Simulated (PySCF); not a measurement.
Au(pzH)Me, C4H7AuN2 (singlet state).
Bonds: Au1–N2, Au1–C11, N2–C3, N2–N6, C3–C4, C4–C5, C5–N6. Hydrogens: H7 on C3; H8 on C4; H9 on C5; H10 on N6; H12, H13, H14 on C11.

Method: PySCF, PBE0-D3(BJ)/def2-SVP geometry optimisation, gas phase, def2 core potentials past Kr; density fitting, grid level 1; the optimiser is geomeTRIC in internal coordinates, started from a GFN2-xTB structure with every atom displaced at random (about 0.03 Å).

Geometry at step 6:
```
atom  x, y, z in Å
Au1     0.0282    0.0595   -1.5977
N2      0.0573    0.0803    0.5356
C3      0.5475    0.9546    1.4080
C4      0.2944    0.5282    2.7248
C5     -0.3573   -0.6844    2.5790
N6     -0.4834   -0.8995    1.2553
H7      1.0455    1.8537    1.0514
H8      0.5598    1.0274    3.6526
H9     -0.7399   -1.3930    3.3103
H10    -0.9144   -1.6808    0.7760
C11    -0.0098    0.0289   -3.6178
H12    -1.0458    0.0421   -3.9946
H13     0.4873   -0.8719   -4.0136
H14     0.5112    0.9111   -4.0262
```

Q: Give the atomic forces at this geometry.

A: 
```
atom  Fx (eV/Å)  Fy (eV/Å)  Fz (eV/Å)
 Au1      0.006      0.001      0.011
  N2      0.056     -0.026     -0.036
  C3     -0.108      0.100      0.044
  C4      0.088     -0.129     -0.074
  C5     -0.095      0.063      0.026
  N6      0.048     -0.009      0.050
  H7     -0.005      0.002     -0.002
  H8      0.021     -0.010     -0.002
  H9     -0.013      0.013     -0.008
 H10      0.005     -0.006      0.001
 C11      0.002      0.015     -0.008
 H12     -0.005     -0.003     -0.005
 H13      0.001     -0.010      0.002
 H14     -0.001     -0.001      0.000
```

The largest, 0.17 eV/Å, acts on C4; the rms over all components is 0.043 eV/Å. The forces sum to zero within rounding, as they must for an isolated molecule in no field.

Q: Give the force on C4 in Eh/bohr and in nN.

A: 0.173 eV/Å ÷ 51.422 = 0.00336 Eh/bohr, and 0.173 eV/Å × 1.602 = 0.28 nN.

Q: How far is this geometry from the end of the optimisation?

A: 0.002 eV above it, and 0.009 Å rms away after alignment. The bonds farthest from their final lengths, with half the difference of the two atoms' forces along the bond (positive lengthens):

```json
{"bond": "C3–C4", "now (Å)": "1.407", "final (Å)": "1.406", "force along bond (eV/Å)": "-0.04"}
```

The cost below is that of the whole optimisation. Time: 1.8 min of wall time; peak memory 0.61 GiB. Hardware: Arm Neoverse V1, one thread, shared host with 32 logical CPUs at a one-minute load of 12.
